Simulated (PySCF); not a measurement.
Calculated NMR data

PySCF calculation with spin–spin couplings from B3LYP/pcJ-1, σ from GIAO-PBE0/pcSseg-1 and geometry: GFN2-xTB; one conformer, rapidly exchanging positions averaged, isolated molecule, non-relativistic.

Referencing at the same level of theory: TMS for 1H and 13C. Multiplet labels drop J under 1 Hz and among equivalent protons, and merge close values. Unscaled 3J(H,H) run several per cent high. Splittings of carbon signals by F and P are missing where no couplings were computed. Where no couplings were computed, multiplicities follow the n + 1 count of equivalent neighbours, and m marks all less simple cases (inequivalent or close neighbours, rings, F or P nearby). Shifts are as computed. Against solution values, carbons near 30 ppm lie about +3 ppm off and those near 130 ppm about +5 ppm. Of 1211 compounds with measured shifts, 218 miss one by over three times the rms of a fit or turn the order of signals round; such compounds aren't used in these exercises.

Compound 1 (C$_{3}$H$_{2}$N$_{2}$O$_{2}$). 1H NMR (600 MHz, computed): δ 10.32 (s, 1H), 8.55 (s, 1H). 13C{1H} NMR (computed): δ 183.0 (CH), 170.0 (C), 159.8 (CH). Structure: SMILES C(=O)c1nnco1.

Compound 2 (C$_{7}$H$_{8}$). 1H NMR (600 MHz, computed): δ 8.30 (m, 1H), 8.21 (m, 1H), 6.06 (m, 1H), 5.27 (m, 1H), 5.09 (m, 1H), 4.26 (t, 1H), 2.89 (m, 2H). 13C{1H} NMR (computed): δ 149.6 (CH), 142.6 (CH), 141.7 (CH), 118.3 (CH2), 116.7 (C), 82.6 (CH), 43.2 (CH2). Structure: SMILES C1=CC1=CCC=C.

Compound 3 (C$_{8}$H$_{11}$P). 1H NMR (600 MHz, computed): δ 2.59 (m, 1H), 2.09 (s, 3H), 1.73 (sept, 1H), 1.25 (d, 6H). 13C{1H} NMR (computed): δ 278.0, 136.4, 101.7, 85.8, 38.1, 25.0, 23.9. Structure: `CC(C(=C=PC#C)C)C`.

Wall times: PBE0/pcSseg-1 NMR shielding (3 runs, 9 to 20 atoms), 8.7 to 87 s each; B3LYP/pcJ-1 indirect spin-spin coupling (9 atoms), 35 s. They ran on one thread of various Arm Neoverse processors. The times give a sense of scale, and aren't a controlled comparison. The hosts were shared with other jobs, which can slow a run.
